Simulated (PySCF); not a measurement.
Level of theory: B3LYP-D3(BJ)/def2-TZVP // PBE-D3(BJ)/def2-SVP run with PySCF. All species are isolated molecules in the gas phase. One relaxed conformer stands for a flexible species; it need not be the lowest. B3LYP has the VWN-RPA correlation part, as in Gaussian. 

Reference species: [Ni(formamidinato)2] (excited triplet) (neutral, multiplicity 3).

```yaml
coordination_number: 6
charge on the central atom (Mulliken): 0.52 e
highest_occupied_spin_orbital: -5.80 eV
charge on the central atom (meta-Löwdin): 1.00 e
```

Changed species: [Fe(formamidinato)2] (triplet; the order of the spin states depends on the level) (M = Fe, multiplicity 3; the reference has M = Ni, multiplicity 3).

Task: Give the shifts of the coordination number, charge on the central atom (Mulliken), highest occupied spin orbital and charge on the central atom (meta-Löwdin).

Result: the coordination number is nearly the same; the charge on the central atom (Mulliken) increases by 0.03 e, to 0.55 e; the highest occupied spin orbital rises by 0.69 eV, to -5.11 eV; the charge on the central atom (meta-Löwdin) falls by 0.16 e, to 0.84 e.
